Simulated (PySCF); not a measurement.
## Radial density of Np⁶⁶⁺ (neptunium, charge +66)

UHF, [Ar] 3d9, 2D determinant. Calculation: PySCF 2.14, in an uncontracted even-tempered set (17 s from 20 bohr⁻², ratio 2.5; 13 p from 26 bohr⁻², ratio 2.5; 7 d from 26 bohr⁻², ratio 2.5; 4 f from 100 bohr⁻², ratio 2.7; 3 g from 150 bohr⁻², ratio 2.7); the spin-free X2C one-electron Hamiltonian (Gaussian nucleus).

| r (bohr) | 4πr²ρ (e/bohr) | 4πr²(ρα − ρβ) |
| --- | --- | --- |
| 0.0120 | 126.2 | 0.0050 |
| 0.0202 | 118.8 | 0.0697 |
| 0.0340 | 168.0 | 0.6166 |
| 0.0573 | 149.3 | 3.3035 |
| 0.0963 | 132.2 | 7.9546 |
| 0.162 | 104.3 | 5.1529 |
| 0.272 | 7.784 | 0.3737 |
| 0.458 | 0.02664 | 0.0015 |

Densities and radii are taken from the X2C orbitals without a picture-change correction, which distorts them close to the nucleus.

Spin-orbit coupling, absent here, splits the open shell strongly.
